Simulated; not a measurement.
BFH2 (SMILES BF) moved off its minimum; all values from the program, cores frozen in correlated methods.
(charge 0, multiplicity 1)
```xyz
4

B     -0.1019    -0.3680    -0.6237
H     -1.1902    -0.3822    -0.9845
H      0.8878    -0.8755    -1.0692
F      0.0729     0.3268     0.5442
```

Forces at HF/def2-TZVPP (eV/Å):

```
atom      Fx      Fy      Fz
----  ------  ------  ------
B1     1.468   1.251   2.774
H2    -0.880  -0.225  -0.737
H3    -0.446   0.092  -0.116
F4    -0.142  -1.118  -1.921
```

Task: Give the forces (eV/Å), the total energy and the dipole at CCSD(T)/aug-cc-pVTZ.

Result: 
| atom | Fx | Fy | Fz |
|---|---|---|---|
| B1 | 1.352 | 0.874 | 2.098 |
| H2 | -1.008 | -0.196 | -0.721 |
| H3 | -0.293 | 0.039 | -0.136 |
| F4 | -0.052 | -0.716 | -1.241 |
Energy -125.7610 hartree, dipole 1.16 D.
